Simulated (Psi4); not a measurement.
Someone meant to run Psi4 with HF/3-21G on Cl4Nb (SMILES [Cl][Nb+]([Cl])([Cl])[Cl]), charge +1, singlet, at a GFN2-xTB geometry (such geometries of metal compounds can be far from the true shape) (the multiplicity is a formal guess) (all electrons, no relativity).

The Psi4 input:
```
memory 2 GB

molecule mol {
1 1
Nb
Cl 1 2.159169
Cl 1 2.159169 2 109.471221
Cl 5 2.159169 2 109.471221 3 120.000000
Cl 1 2.159169 4 109.471221 2 -120.000000
}

set {
  basis 3-21g
  reference rhf
  scf_type pk
}

energy('scf')
print_variables()
```

What the program printed (banner, timings and long lists left out):

```
Traceback (most recent call last):
  File "psi4", line 375, in <module>
  File "<string>", line 15, in <module>
  File "site-packages/psi4/driver/molutil.py", line 288, in geometry

RuntimeError:
Fatal Error: Error finding defined anchor atom 5
The most recent 5 function calls were:

psi::PsiException::PsiException(std::__cxx11::basic_string<char, std::char_traits<char>, std::allocator<char> >, char const*, int)

Printing out the relevant lines from the Psithon --> Python processed input file:
    from psi4.driver.wrapper_database import database, db, DB_RGT, DB_RXN
    from psi4.driver.wrapper_autofrag import auto_fragments
    psi4_io = core.IOManager.shared_object()
    core.set_memory_bytes(2000000000)

--> mol = geometry("""
    1 1
    Nb
    Cl 1 2.159169
    Cl 1 2.159169 2 109.471221
    Cl 5 2.159169 2 109.471221 3 120.000000

!----------------------------------------------------------------------------------!
!                                                                                  !
! Fatal Error: Error finding defined anchor atom 5                                 !
! The most recent 5 function calls were:                                           !
! psi::PsiException::PsiException(std::__cxx11::basic_string<char,                 !
!     std::char_traits<char>, std::allocator<char> >, char const*, int)            !
!                                                                                  !
!----------------------------------------------------------------------------------!
```

Problem. Diagnose this run.

Solution. Row 4 of the Z-matrix refers to an atom that comes later. The program stops before any SCF cycle: `Fatal Error: Error finding defined anchor atom 5`. Mend: refer to earlier atoms only.
```diff
 Cl 1 2.159169 2 109.471221
-Cl 5 2.159169 2 109.471221 3 120.000000
+Cl 1 2.159169 2 109.471221 3 120.000000
 Cl 1 2.159169 4 109.471221 2 -120.000000
```
The mended run converges to -5564.81386 Eh.
